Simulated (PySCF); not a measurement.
# NMR parameters of cis-Ru(CN)2(CO)4

cis-Ru(CN)2(CO)4, C6N2O4Ru, point group C2v.

Bonds: Ru1-C2 2.041 Å, Ru1-C4 1.961 Å, Ru1-C6 2.041 Å, Ru1-C8 1.961 Å, Ru1-C10 1.961 Å, Ru1-C12 1.962 Å, C2-N3 1.161 Å, C4-O5 1.132 Å, C6-N7 1.161 Å, C8-O9 1.132 Å, C10-O11 1.128 Å, C12-O13 1.128 Å.

GIAO calculations in PySCF 2.14.0 with density-fitted response routines on the PBE0-D3(BJ)/def2-SVP structure: isolated species, scalar relativity only through the core potential, equivalent atoms averaged; basis pcSseg-1 (def2-TZVP on Ru).

Q: Give the isotropic shieldings (ppm) with PBE0, wB97X-D.

A: 
| atoms | environment | PBE0 | wB97X-D |
| --- | --- | --- | --- |
| O11/O13 | oxygen bonded to C | -89.9 | -93.6 |
| O5/O9 | oxygen bonded to C | -87.0 | -91.2 |
| N3/N7 | nitrogen bonded to C | -117.8 | -119.0 |
| C4/C8 | carbon bonded to O, Ru | -20.3 | -23.2 |
| C10/C12 | carbon bonded to O, Ru | -20.2 | -22.5 |
| C2/C6 | carbon bonded to N, Ru | 67.0 | 64.2 |
| HOMO–LUMO gap (eV) | – | 6.16 | 9.78 |

Q: And the chemical shifts, against references computed in the same way?

A: 
```csv
atoms,"nucleus, reference",PBE0,wB97X-D
O11/O13,"¹⁷O, H2O",424.5,426.8
O5/O9,"¹⁷O, H2O",421.5,424.4
N3/N7,"¹⁵N, NH3",383.5,383.0
C4/C8,"¹³C, TMS",204.7,207.8
C10/C12,"¹³C, TMS",204.6,207.0
C2/C6,"¹³C, TMS",117.4,120.4
```

Q: Which part of the shielding of O11/O13 depends on the functional?

A: Diamagnetic: PBE0 399, wB97X-D 399 ppm; paramagnetic: PBE0 -489, wB97X-D -493 ppm. The diamagnetic part, set mainly by inner electrons, hardly moves; the paramagnetic part goes with low-lying magnetically allowed excitations and carries the spread.

Ru is described by an effective core potential, so it has no shielding of its own here; spin–orbit effects on the atoms bonded to it, which can be large, are absent, and the values of these neighbours are rough. Unscaled 17O shifts of doubly bonded oxygen tend to come out too high, by tens of ppm or more. Experimental scales use liquid or dissolved standards, which lie at an offset from isolated NH3 (liquid NH3: subtract about 20 ppm) and H2O (liquid H2O: subtract about 36 ppm). Unscaled 15N shifts of sp2 nitrogen come out 20 to 40 ppm too high even then.

Wall-clock times with 13 atoms in the input: wB97X-D/pcSseg-1 Ru:def2-TZVP NMR shielding, 2.4 min; PBE0/pcSseg-1 Ru:def2-TZVP NMR shielding, 2.5 min. They ran on one thread of Arm Neoverse N1. This isn't a like-for-like benchmark. The hosts were shared with other jobs.
